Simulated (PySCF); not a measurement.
## Finite-field polarisability of Sn⁺ (tin, charge +1)

[Kr] 4d10 5s2 5p1, 2P determinant. Calculation: PySCF 2.14, in aug-cc-pVTZ-PP with one added diffuse shell each of d, f type with ECP28MDF (6s5p5d3f, 67 functions); a scalar-relativistic core potential. Frozen: 4s2 4p6 4d10. Energy changes in a uniform field (μhartree):

```
axis  F (au)        HF       MP2      CCSD   CCSD(T)
   x  0.0027  -100.218   -98.766   -98.023   -98.026
   x  0.0054  -400.986  -395.184  -392.209  -392.221
   y  0.0025   -99.505   -98.322   -97.961   -97.991
   y   0.005  -398.391  -393.660  -392.208  -392.327
```

By symmetry the remaining axis equals x.

Q: Derive α along x at CCSD(T) from the two fields.

A: With ΔE = −αF²/2 − γF⁴/24, α = −(16 ΔE(F) − ΔE(2F))/(6F²) = 26.89 bohr³.

Q: And the mean polarisability at each level?

A: The components xx, yy, zz at CCSD(T) are 26.89, 31.35, 26.89, the third axis being equal by symmetry to one of the two computed. Means: HF 28.94, MP2 28.55, CCSD 28.37, CCSD(T) 28.38 bohr³.
